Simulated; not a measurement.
`CC=S` + `C[O][Ge]([OH])([O]C)[O]C` → `C[O][Ge]([O]C)([O]C)[O]C` + `C=S`  (substitution at a C–C bond)

Isolated molecules relaxed with PBE0-D4/def2-TZVP; ΔE leaves out vibrations. CCSD(T)/CBS adds triple-zeta CCSD(T) − MP2 to the extrapolated MP2 energy (def2 sets, frozen cores). This one scheme is used for every species. Functionals use def2-TZVPP. For Ge outer-core shells are correlated without core-valence functions, which leaves a few kJ/mol of doubt a bond. Scalar relativity is left out up to krypton. One conformer a species, not always the lowest.

CCSD(T)/CBS gives +0.84 eV.

(1) Another level gave +0.98 eV. Which?
A. PBE0-D4/def2-TZVPP
B. LDA (SPW92)/def2-TZVPP
C. RPA@PBE/def2-TZVPP
D. SCS-MP2/def2-TZVPP

Largest T1 diagnostic among the species: 0.016.

## Answers

(1) B. LDA (SPW92) 0.98, SCS-MP2/def2-TZVPP 0.83, PBE0-D4 0.90, RPA@PBE/def2-TZVPP 0.70 eV.

Leaving LDA and LC-ωPBE aside and taking each functional with its dispersion term where it has one, the values, not all of them listed here, spread over 0.11 eV, from BLYP-D4 to PBE-QIDH. LDA lies +0.05 eV from PBE without D4. At CCSD(T), def2-SVP lies −0.11 eV from the extrapolated value and def2-TZVPP −0.03 eV. The D4 term adds −0.04 eV with B3LYP and −0.03 eV with PBE0; it sums over pairs of atoms, weighted by their polarisabilities, and B3LYP, whose exchange is more repulsive, gets the larger term.

B3LYP here is the variant with VWN-RPA as its local correlation; programs differ in this.

CCSD(T)/CBS has its own doubt, a few kJ/mol and more with outer-core shells, so smaller differences from it don't rank the levels.

Wall times of runs on species here (4 to 21 atoms): LC-wPBE/def2-TZVPP single point (4 runs), 0.75 to 4.4 s each on 2 to 5 threads, plus one NVIDIA H100 GPU for 2 of the runs; PBE0-D4/def2-TZVP vibrational analysis (2 runs), 12 to 28 s each on 2 to 4 threads. They ran on AMD EPYC 7R13 or Arm Neoverse V1. The hosts and some GPUs were shared, and the program was a development build.
